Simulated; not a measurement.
`[CH3][SbH][NH2]` + CH₃OH → `C[O][SbH][NH2]` + CH₄  (ligand exchange at the Sb–C bond)

Gas-phase electronic energies from the program, PBE0-D4/def2-TZVP geometries. CCSD(T)/CBS adds triple-zeta CCSD(T) − MP2 to the extrapolated MP2 energy (def2 sets, frozen cores). This one scheme is used for every species. DFT in def2-TZVPP. B3LYP here is the variant with VWN-RPA as its local correlation; programs differ in this. def2 core potentials past Kr. For Sb outer-core shells are correlated without core-valence functions, which leaves a few kJ/mol of doubt a bond. Each species was taken in one conformer, which may not be the lowest.

```
             level  ΔE (kcal/mol)  difference from CCSD(T)/CBS
            PBE-D4          -12.7                         -0.9
         r2SCAN-D4          -13.4                         -1.6
          B3LYP-D4          -13.6                         -1.8
           ωB97X-V          -12.7                         -0.9
           ωB97M-V          -12.1                         -0.3
            B2PLYP          -13.1                         -1.3
              PBE0          -10.7                          1.1
             B3LYP          -13.2                         -1.4
     HF/def2-TZVPP          -11.4                          0.4
    MP2/def2-TZVPP          -11.5                          0.3
SCS-MP2/def2-TZVPP          -12.0                         -0.2
   CCSD/def2-TZVPP          -10.6                          1.2
CCSD(T)/def2-TZVPP          -11.1                          0.7
    MP2/def2-QZVPP          -12.1                         -0.3
SCS-MP2/def2-QZVPP          -12.5                         -0.7
     MP2/CBS(def2)          -12.2                         -0.4
       CCSD(T)/CBS          -11.8                            0
```

Largest T1 diagnostic among the species: 0.014.

From PBE to PBE0 (25 % exact exchange), in def2-TZVPP and without D4, ΔE moves by +1.6 kcal/mol.

CCSD(T)/CBS has its own doubt, a few kJ/mol and more with outer-core shells, so smaller differences from it don't rank the levels.

Wall times of runs on species here (5 to 10 atoms): PBE-D4/def2-TZVPP single point (4 runs), 0.3 to 3 s each on 2 to 4 threads; B3LYP-D4/def2-TZVPP single point (4 runs), 0.4 to 4.9 s each on 2 to 4 threads; B97M-V/def2-TZVPP single point (3 runs), 1 to 12 s each on 2 threads; PBE0-D4/def2-TZVP relaxation (4 runs), 0.85 to 32 s each on 2 to 4 threads; PBE0-D4/def2-TZVP vibrational analysis (3 runs), 1.7 s to 2.1 min each on 2 threads; CCSD(T)/def2-TZVPP single point (4 runs), 0.55 s to 2.7 min each on 2 to 4 threads. The processor was Arm Neoverse V1 (where recorded). Some hosts were shared with other jobs. The program was a development build.
